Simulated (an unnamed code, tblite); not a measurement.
Removing and adding an electron: [Mn(C5H4Me)2]+ (C12H14Mn⁺). Charge 1, multiplicity 3. Geometry: PBE-D4/def2-SVP. The unnamed code, gas phase; energy differences of separate SCF runs; the oxidised species is a quartet (the doublet lies 1.25 eV higher at PBE0-D4/def2-TZVP); the reduced species is a doublet (the quartet lies 0.87 eV higher at PBE0-D4/def2-TZVP).

Cartesian coordinates in Å:
```
Mn 0.0003 -0.0035 -0.0002
C 0.7691 -0.1189 2.0686
C 2.1801 -0.2860 2.5282
C 0.0942 1.1243 1.8161
C -1.2637 0.8479 1.4237
C -1.4273 -0.5849 1.4036
C -0.1675 -1.1708 1.7840
H 2.6200 -1.2427 2.1877
H 2.1927 -0.2967 3.6403
H 2.8276 0.5505 2.2029
H 0.5474 2.1211 1.9021
H -2.0352 1.5942 1.1935
H -2.3465 -1.1316 1.1559
H 0.0492 -2.2461 1.8418
C -0.7690 0.1218 -2.0681
C -2.1792 0.2986 -2.5264
C 0.1743 1.1675 -1.7829
C 1.4306 0.5736 -1.4044
C 1.2587 -0.8582 -1.4261
C -0.1014 -1.1259 -1.8179
H -2.8280 -0.5424 -2.2159
H -2.1906 0.3286 -3.6381
H -2.6183 1.2501 -2.1704
H -0.0360 2.2442 -1.8382
H 2.3531 1.1145 -1.1560
H 2.0260 -1.6094 -1.1980
H -0.5606 -2.1199 -1.9057
```

The xTB rows come from tblite. B3LYP takes the VWN-RPA correlation. Single mean-field runs in def2-TZVP are fitted with def2-universal-jkfit. HOMO above LUMO, or a gap near zero within one spin, warns that the state may not be the lowest or that an electron is smeared out.

```json
{"level": "GFN1-xTB", "−HOMO (eV)": "–", "vertical IE (eV)": "18.11", "−LUMO (eV)": "–", "vertical EA (eV)": "12.48", "HOMO–LUMO gap (eV)": "–", "IE − EA (eV)": "5.64", "remarks": "–"}
{"level": "GFN2-xTB", "−HOMO (eV)": "–", "vertical IE (eV)": "16.87", "−LUMO (eV)": "–", "vertical EA (eV)": "11.21", "HOMO–LUMO gap (eV)": "–", "IE − EA (eV)": "5.65", "remarks": "–"}
{"level": "LDA (SPW92)/def2-TZVP", "−HOMO (eV)": "9.07", "vertical IE (eV)": "–", "−LUMO (eV)": "8.76", "vertical EA (eV)": "6.10", "HOMO–LUMO gap (eV)": "0.31", "IE − EA (eV)": "–", "remarks": "gap within one spin near zero (doublet)"}
{"level": "PBE-D4/def2-TZVP", "−HOMO (eV)": "8.98", "vertical IE (eV)": "11.64", "−LUMO (eV)": "8.20", "vertical EA (eV)": "5.82", "HOMO–LUMO gap (eV)": "0.79", "IE − EA (eV)": "5.82", "remarks": "–"}
{"level": "r2SCAN-D4/def2-TZVP", "−HOMO (eV)": "9.11", "vertical IE (eV)": "11.41", "−LUMO (eV)": "7.55", "vertical EA (eV)": "5.56", "HOMO–LUMO gap (eV)": "1.56", "IE − EA (eV)": "5.85", "remarks": "spin-contaminated (⟨S²⟩ 3.92) (+2 quartet)"}
{"level": "B3LYP-D4/def2-TZVP", "−HOMO (eV)": "10.32", "vertical IE (eV)": "–", "−LUMO (eV)": "6.69", "vertical EA (eV)": "5.90", "HOMO–LUMO gap (eV)": "3.62", "IE − EA (eV)": "–", "remarks": "–"}
{"level": "PBE0-D4/def2-TZVP", "−HOMO (eV)": "10.56", "vertical IE (eV)": "11.35", "−LUMO (eV)": "6.18", "vertical EA (eV)": "5.72", "HOMO–LUMO gap (eV)": "4.38", "IE − EA (eV)": "5.62", "remarks": "spin-contaminated (⟨S²⟩ 3.99) (+2 quartet)"}
{"level": "ωB97M-V/def2-TZVP", "−HOMO (eV)": "13.26", "vertical IE (eV)": "–", "−LUMO (eV)": "4.13", "vertical EA (eV)": "6.06", "HOMO–LUMO gap (eV)": "9.13", "IE − EA (eV)": "–", "remarks": "–"}
```

   HOMO and LUMO are the levels of the spin that leaves or enters (xTB has no such levels and no spin-polarisation term). Other spin states of the ions may lie lower, which would lower the ionisation energy or raise the affinity. Raw xTB energy differences between charge states are shifted by several eV; the methods need an empirical correction for them.

Cost: timed runs behind this (inputs of 27 atoms), on 2 threads of AMD EPYC 7R13, plus one NVIDIA H100 GPU: r2SCAN-D4/def2-TZVP single point in the unnamed code (3 runs), 6.5 to 12 s each on one NVIDIA H100 GPU, with 2 threads; PBE-D4/def2-TZVP single point in the unnamed code (3 runs), 6.5 to 8.5 s each on one NVIDIA H100 GPU, with 2 threads; B3LYP-D4/def2-TZVP single point in the unnamed code (2 runs), 8 to 11 s each on one NVIDIA H100 GPU, with 2 threads; PBE0-D4/def2-TZVP single point in the unnamed code (3 runs), 9.5 to 12 s each on one NVIDIA H100 GPU, with 2 threads; wB97M-V/def2-TZVP single point in the unnamed code (2 runs), 12 to 19 s each on one NVIDIA H100 GPU, with 2 threads. The times give a sense of scale, and aren't a controlled comparison. The hosts and some GPUs were shared, and the unnamed code was a development build.
